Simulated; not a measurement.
Reactions of C$_{2}$H$_{9}$BSSi (`CB[SiH](C)S`).

Gas-phase electronic energies from the program, PBE0-D4/def2-TZVP geometries. CCSD(T)/CBS is the MP2 limit (def2-TZVPP, def2-QZVPP) plus CCSD(T) − MP2 in def2-TZVPP, frozen cores. This one scheme is used for every species, atoms too. For atomizations the MP2-based limit and the directly extrapolated one differ by several kJ/mol either way, and by 10 to 25 for some Ge, Se and Sn compounds, so smaller differences from it don't rank the levels. Functionals use def2-TZVPP. No spin–orbit coupling; open shells (•) take unrestricted orbitals. Spin–orbit coupling would lower the free atoms: a little for B, C, S, Si. def2 core potentials past Kr. For Sn outer-core shells are correlated without core-valence functions, so the limit isn't a true one: a few kJ/mol of doubt a bond, and 10 to 20 or more in all where bonds break to atoms. One conformer a species, not always the lowest. Close contacts that the SMILES don't draw, and that count in the energies: S···B 2.12 Å in `CB[SiH](C)S`; S···B 2.13 Å in `CB[SiH](O)S`.

```
                                                                    reaction  CCSD(T)/CBS(def2) (kcal/mol)
                    `CB[SiH](C)S` + `[SiH3]OBS` → `CSBO[SiH3]` + `CB[SiH2]S`                          11.4
                                 `CB[SiH](C)S` → B• + 2 C• + 9 H• + S• + Si•                             ?
         `CB[SiH](C)S` + `CO[Si](N)(F)Cl` → `CN[Si](F)(Cl)OC` + `B[SiH](C)S`                          22.0
                                     `CB[SiH](C)S` + H₂ → `B[SiH](C)S` + CH₄                          -4.0
 `CB[SiH](C)S` + `[CH3][Al]([OH])[F]` → `C[SiH](O)S` + `C[BH][Al]([CH3])[F]`                          12.4
                              `CB[SiH](C)S` + `COCN` → `CNCOC` + `CB[SiH2]S`                             ?
`CB[SiH](C)S` + `C[O][SnH]([NH2])[F]` → `C[NH][SnH]([F])[O]C` + `B[SiH](C)S`                          22.7
                                   `CB[SiH](C)S` + H₂S → `C[SiH](S)S` + `BC`                             ?
                                   `CB[SiH](C)S` + H₂O → `CB[SiH](O)S` + CH₄                         -22.1
                               `CB[SiH](C)S` + `C=C` → `C=C[SiH](C)S` + `BC`                          -6.5
```

Problem. Fill in the missing values. (Best estimate.)

Solution. Computed: `CB[SiH](C)S` → B• + 2 C• + 9 H• + S• + Si•: +1181.6 kcal/mol; `CB[SiH](C)S` + `COCN` → `CNCOC` + `CB[SiH2]S`: +16.6 kcal/mol; `CB[SiH](C)S` + H₂S → `C[SiH](S)S` + `BC`: -20.7 kcal/mol.

Largest T1 diagnostic: 0.014, for B•.

Wall times of runs on species here (2 to 14 atoms): PBE0-D4/def2-TZVPP single point (23 runs), 0.05 to 8.5 s each on 2 to 4 threads, plus one NVIDIA H100 GPU for 2 of the runs; MP2/def2-QZVPP single point (16 runs), 4.8 to 59 s each on 2 to 4 threads, plus one NVIDIA H100 GPU for 2 of the runs; PBE0-D4/def2-TZVP relaxation (23 runs), 0.15 s to 2.2 min each on 2 to 4 threads, plus one NVIDIA H100 GPU for 2 of the runs; PBE0-D4/def2-TZVP vibrational analysis (19 runs), 0.15 s to 6.3 min each on 2 to 4 threads. They ran on various AMD EPYC, Arm Neoverse and Intel Xeon processors (where recorded). Some hosts and some GPUs were shared, and the program was a development build.
